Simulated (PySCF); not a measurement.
Geometries of 4 isomers of C5H7BCl2, from PBE0-D3(BJ)/def2-SVP geometry optimisation, gas phase in PySCF 2.14.0. One conformer each, no zero-point energy, no frequencies.

Task: Which is lowest in electronic energy at this level?
A.
```xyz
15
angstrom
C      1.261    0.028    0.149
C      0.118   -0.467   -0.316
C     -0.875   -1.477    0.219
C     -1.681   -1.331   -1.102
B     -3.197   -0.977   -1.056
Cl    -3.944   -0.094   -2.375
Cl    -4.212   -1.474    0.284
C     -0.671   -0.249   -1.589
H      1.837    0.762   -0.422
H      1.663   -0.286    1.117
H     -1.417   -1.155    1.122
H     -0.464   -2.480    0.413
H     -1.617   -2.244   -1.723
H     -0.135   -0.488   -2.521
H     -1.097    0.762   -1.699
```
B.
```xyz
15
angstrom
C     -1.619   -1.539    0.698
C     -0.748   -0.602    0.276
C     -1.144    0.829    0.075
C      0.629   -1.002    0.006
C      1.627   -0.193   -0.421
B      3.053   -0.690   -0.684
Cl     4.291    0.428   -1.237
Cl     3.514   -2.375   -0.450
H     -2.662   -1.297    0.915
H     -1.306   -2.577    0.837
H     -0.975    1.143   -0.967
H     -2.204    0.987    0.313
H     -0.545    1.498    0.713
H      0.856   -2.062    0.171
H      1.415    0.868   -0.590
```
C.
```xyz
15
angstrom
Cl     5.877    0.705    0.561
B      4.173    1.130    0.437
Cl     3.759    2.837    0.603
C      3.126    0.044    0.197
C      1.799    0.249    0.084
C      0.641   -0.691   -0.151
C     -0.323    0.518   -0.105
C      0.887    1.452    0.135
H      3.473   -0.993    0.107
H      0.506   -1.443    0.643
H      0.689   -1.230   -1.112
H     -0.867    0.705   -1.041
H     -1.051    0.491    0.718
H      1.084    2.201   -0.648
H      0.902    1.987    1.098
```
D.
```xyz
15
angstrom
C      3.246   -0.013    1.103
C      2.525    1.107    0.867
C      1.068    1.011    0.722
C      0.189    2.024    0.761
C     -1.288    1.869    0.659
B      3.339    2.418    0.648
Cl     2.825    3.668   -0.472
Cl     4.876    2.677    1.461
H      2.764   -0.996    1.164
H      4.330    0.017    1.235
H      0.674   -0.009    0.622
H      0.562    3.048    0.877
H     -1.790    2.253    1.564
H     -1.689    2.453   -0.187
H     -1.582    0.819    0.522
```

Result: B. That is `C(/B(Cl)Cl)=C\C(C)=C`, 3.8 kcal/mol below the next.

```tsv
SMILES	atoms numbered as above	E (Eh)	relative (kcal/mol)	relative (kJ/mol)	dipole (D)
C=C(C)/C=C/B(Cl)Cl	[CH2:1]=[C:2]([CH3:3])/[CH:4]=[CH:5]/[B:6]([Cl:7])[Cl:8]	-1139.05717	0.0	0.0	2.97
ClB(Cl)C=C1CCC1	[Cl:1][B:2]([Cl:3])[CH:4]=[C:5]1[CH2:6][CH2:7][CH2:8]1	-1139.05117	3.8	15.7	3.02
C=C(/C=C/C)B(Cl)Cl	[CH2:1]=[C:2](/[CH:3]=[CH:4]/[CH3:5])[B:6]([Cl:7])[Cl:8]	-1139.04664	6.6	27.6	1.67
C=C1CC(B(Cl)Cl)C1	[CH2:1]=[C:2]1[CH2:3][CH:4]([B:5]([Cl:6])[Cl:7])[CH2:8]1	-1139.03840	11.8	49.3	1.11
```

As drawn, the highest has a four-membered ring, which the lowest lacks.

Run times: 4 timed runs behind this (PBE0-D3(BJ)/def2-SVP geometry optimisation; inputs of 15 atoms) took 56 s to 2.8 min of wall time each, on one thread of Arm Neoverse V1 (where recorded). Some hosts were shared, so the times are rough.
